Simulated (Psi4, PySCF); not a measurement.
The Psi4 input:
```
memory 2 GB

molecule {
1 1
C    -0.07943100    0.61048000   -0.06917100
O     0.08695300    1.81600400   -0.06917100
O    -1.31588000    0.04088400   -0.06917100
H    -1.94707700    0.78950200   -0.06917100
C     0.99434500   -0.43682800   -0.06917100
H     1.96875800    0.04778500   -0.06917100
H     0.88923000   -1.07243300    0.81257600
H     0.88923000   -1.07243300   -0.95091800
H    -1.48613000   -0.72296300    0.55336600
}

set {
  basis sto-3g
  scf_type pk
  puream true
  d_convergence 1e-8
  dft_radial_points 99
  dft_spherical_points 590
}

energy('cam-b3lyp')
print_variables()
```

Convert this to an input for PySCF.

This is not unique; one that fits is 
```python
from pyscf import gto, scf, dft

mol = gto.M(
    atom='''
C    -0.07943100    0.61048000   -0.06917100
O     0.08695300    1.81600400   -0.06917100
O    -1.31588000    0.04088400   -0.06917100
H    -1.94707700    0.78950200   -0.06917100
C     0.99434500   -0.43682800   -0.06917100
H     1.96875800    0.04778500   -0.06917100
H     0.88923000   -1.07243300    0.81257600
H     0.88923000   -1.07243300   -0.95091800
H    -1.48613000   -0.72296300    0.55336600
''',
    basis='sto-3g',
    charge=1,
    verbose=4,
)

mf = dft.RKS(mol)
mf.xc = 'camb3lyp'
mf.grids.atom_grid = (99, 590)
mf.grids.prune = None
mf.kernel()
```

Both were run: Psi4 gave -226.229496 Eh and PySCF -226.229496 Eh, 0.000 mEh apart.
